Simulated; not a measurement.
Program: an electronic-structure code. Geometries: PBE0-D4/def2-TZVP. ΔE: electronic, gas phase. CCSD(T)/CBS adds triple-zeta CCSD(T) − MP2 to the extrapolated MP2 energy (def2 sets, frozen cores). Functionals use def2-TZVPP. def2 core potentials past Kr. For I outer-core shells are correlated without core-valence functions, which leaves a few kJ/mol of doubt a bond. Each species was taken in one conformer, which may not be the lowest.

`C[Si](Cl)(Cl)I` + `CCCO` → `Cl[SiH](Cl)I` + `CCCOC`  (formal exchange of groups at the Si–C bond)

Is it downhill or uphill in electronic energy at CCSD(T)/CBS, and by how much? (An estimate is asked.)

The program gave: Uphill: ΔE = +23.8 kcal/mol.

What do these levels give: r2SCAN0-D4, BLYP, RPA@PBE/def2-TZVPP, MP2/def2-SVP, HF/def2-TZVPP, MP2/CBS(def2)? (An estimate is asked.)

Computed: r2SCAN0-D4 23.8, BLYP 20.0, RPA@PBE/def2-TZVPP 20.9, MP2/def2-SVP 21.3, HF/def2-TZVPP 19.4, MP2/CBS(def2) 25.7 kcal/mol.

Largest T1 diagnostic among the species: 0.009.

In def2-TZVPP, CCSD(T) changes the Hartree–Fock value by +3.5 kcal/mol (the triples alone add +0.4 kcal/mol) and MP2 changes it by +5.4 kcal/mol. The D4 term adds +1.5 kcal/mol with B3LYP and +0.8 kcal/mol with PBE0; it sums over pairs of atoms, weighted by their polarisabilities, and B3LYP, whose exchange is more repulsive, gets the larger term.

B3LYP here is the variant with VWN-RPA as its local correlation; programs differ in this.

Wall-clock times of runs on species here (5 to 15 atoms): PBE0-D4/def2-TZVPP single point (4 runs), 2.7 to 4.3 s each; r2SCAN0-D4/def2-TZVPP single point (4 runs), 4 to 7 s each; PBE0-D4/def2-TZVP relaxation (4 runs), 17 to 30 s each; PBE0-D4/def2-TZVP vibrational analysis (4 runs), 73 s to 3.6 min each. They ran on 2 to 4 threads of Arm Neoverse V1 or Intel Xeon Platinum 8581C (where recorded). Some hosts were shared, and the program was a development build.
